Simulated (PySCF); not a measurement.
Adding and removing an electron: AtPb

UHF-CCSD; PySCF, scalar-relativistic core potentials, basis sets At cc-pVDZ-PP with ECP60, Pb cc-pVDZ-PP with ECP60. Neutral (UHF): doublet (π ↑), Re = 2.934 Å, ωe = 137 cm⁻¹, De = 2.24 eV.

AtPb⁺ (RHF): singlet (closed shell), Re = 2.793 Å, ωe = 171 cm⁻¹. The energies at the minima are -453.43648 hartree for AtPb and -453.20002 for AtPb⁺.

(1) Work out the adiabatic ionisation energy, without and with harmonic zero-point energies (1 hartree = 27.2114 eV, 1 eV = 8065.5 cm⁻¹), and the change of the bond length.

Correlated steps freeze 8 core orbitals. Correlated levels converge slowly with the basis: in double zeta they bind strong bonds too weakly, by up to about 1 eV, and carry superposition errors of some tenths. Spin–orbit coupling is left out, which matters for elements this heavy, above all for dissociation energies. States were picked by a PBE0 search and need not be the measured ground states.

Neutral and ion stand on different kinds of reference determinant, which adds to the error of the difference.

## Answers

(1) At CCSD: 0.23646 hartree = 6.434 eV between the minima; the zero-point term (171.0 − 137.0)/2 cm⁻¹ = +0.002 eV makes it 6.437 eV. Re changes by -14.1 pm against the neutral. The electron leaves a π orbital, and the shorter bond of the ion fits an antibonding orbital, or a change in how ionic the bond is.
